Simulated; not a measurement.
`[F][GeH2][SiH3]` + `C=CC(C)Cl` → `C[CH](Cl)[GeH2][F]` + `C=C[SiH3]`  (formal exchange of groups at a Ge–Si bond)

Computed with an electronic-structure code on PBE0-D4/def2-TZVP structures; ΔE is electronic, products minus reactants. CCSD(T)/CBS adds triple-zeta CCSD(T) − MP2 to the extrapolated MP2 energy (def2 sets, frozen cores). Functionals use def2-TZVPP. B3LYP here is the variant with VWN-RPA as its local correlation; programs differ in this. For Ge outer-core shells are correlated without core-valence functions, which leaves a few kJ/mol of doubt a bond. Scalar relativity is left out up to krypton. Each species was taken in one conformer, which may not be the lowest.

| level | ΔE (eV) |
| --- | --- |
| PBE0-D4 | 0.13 |
| B2PLYP | 0.04 |
| r2SCAN | 0.09 |
| PBE0 | 0.14 |
| B3LYP | 0.10 |
| MP2/def2-TZVPP | -0.03 |
| CCSD(T)/def2-TZVPP | 0.02 |
| HF/def2-QZVPP | 0.05 |

(1) What does CCSD(T)/CBS give? (Estimate.)

Largest T1 diagnostic among the species: 0.012.

Results:

(1) The program gave: +0.01 eV. The listed levels differ from it by 0.12, 0.03, 0.08, 0.13, 0.09, -0.04, 0.01, 0.04 eV.

CCSD(T)/CBS has its own doubt, a few kJ/mol and more with outer-core shells, so smaller differences from it don't rank the levels.

Wall times of runs on species here (8 to 12 atoms): PBE0-D4/def2-TZVPP single point (4 runs), 1.9 to 6.5 s each; PBE0-D4/def2-TZVP vibrational analysis (3 runs), 65 s to 2.8 min each. They ran on 2 to 4 threads of AMD EPYC 7R13 or Arm Neoverse V1 (where recorded). Some hosts were shared, and the program was a development build.
